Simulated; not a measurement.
All-electron atom: Rf9+ in [Rn] 5f9.

Calculated with a radial shooting solver on a logarithmic mesh with Libxc functionals: Dirac Kohn-Sham, PBE, spin-unpolarised, spherical densities, point nucleus; open shells fill j = l - 1/2 first.

Energy parts (hartree):
| part | energy |
|---|---|
| total | -38756.9077 |
| kinetic | 52026.5495 |
| electron-nucleus | -103786.9167 |
| Hartree | 13604.0117 |
| exchange-correlation | -600.5522 |

Orbitals (lengths in bohr, moments of r in powers of bohr; r(max) is where P^2 peaks; r(90%) holds 90 % of the orbital's charge):
orbital,occ.,eigenvalue (hartree),r(max),<r^4>,r(90%),<1/r>
1s1/2,2,-5804.147,0.006307,9.753e-08,0.0211,158.3
2s1/2,2,-1143.264,0.03963,0.00001235,0.0738,41.24
2p1/2,2,-1105.632,0.02710,6.780e-06,0.0632,40.98
2p3/2,4,-840.6737,0.03777,0.00001647,0.0792,26.31
3s1/2,2,-303.6674,0.1130,0.0004408,0.180,14.67
3p1/2,2,-286.8037,0.1038,0.0003658,0.172,14.52
3p3/2,4,-223.8076,0.1247,0.0006949,0.202,10.61
3d3/2,4,-198.9287,0.09489,0.0004256,0.179,10.51
3d5/2,6,-187.2687,0.1002,0.0005052,0.187,9.847
4s1/2,2,-86.91952,0.2504,0.008458,0.374,6.270
4p1/2,2,-79.10782,0.2456,0.008370,0.373,6.137
4p3/2,4,-61.69191,0.2845,0.01467,0.429,4.804
4d3/2,4,-49.87914,0.2707,0.01435,0.429,4.634
4d5/2,6,-46.87543,0.2812,0.01656,0.444,4.398
4f5/2,6,-31.32580,0.2328,0.01461,0.432,4.171
4f7/2,8,-30.47138,0.2372,0.01562,0.439,4.083
5s1/2,2,-24.88454,0.5049,0.1304,0.737,2.870
5p1/2,2,-21.59216,0.5137,0.1477,0.761,2.751
5p3/2,4,-16.86717,0.5887,0.2572,0.874,2.243
5d3/2,4,-12.14464,0.6160,0.3610,0.955,2.039
5d5/2,6,-11.43927,0.6382,0.4184,0.991,1.946
6s1/2,2,-7.82205,1.012,2.192,1.49,1.296
6p1/2,2,-6.67652,1.070,2.895,1.60,1.198
5f5/2,6,-5.99596,0.7115,1.019,1.24,1.568
5f7/2,3,-5.86025,0.7242,1.097,1.27,1.535
6p3/2,4,-5.62254,1.233,4.984,1.83,1.004
6d3/2,0,-4.14974,1.420,9.546,2.17,0.8457
6d5/2,0,-4.01804,1.470,10.79,2.23,0.8159
7s1/2,0,-3.58653,1.994,27.51,2.80,0.6566

The highest occupied level is 6p3/2 at -153.00 eV. For comparison, the ionisation energy in NIST's Atomic Spectra Database is 169 eV (theoretical). In exact Kohn-Sham theory the highest level is minus the ionisation energy, but local and semilocal functionals leave it too shallow, through self-interaction and a potential that decays too fast; potentials with the right tail come closer.

Beside tabulated values, note that spin-unpolarised runs miss the spin-polarisation part of the exchange energy of open shells.

Cost: the calculation behind this took 0.18 s of wall time on one thread (processor not recorded).
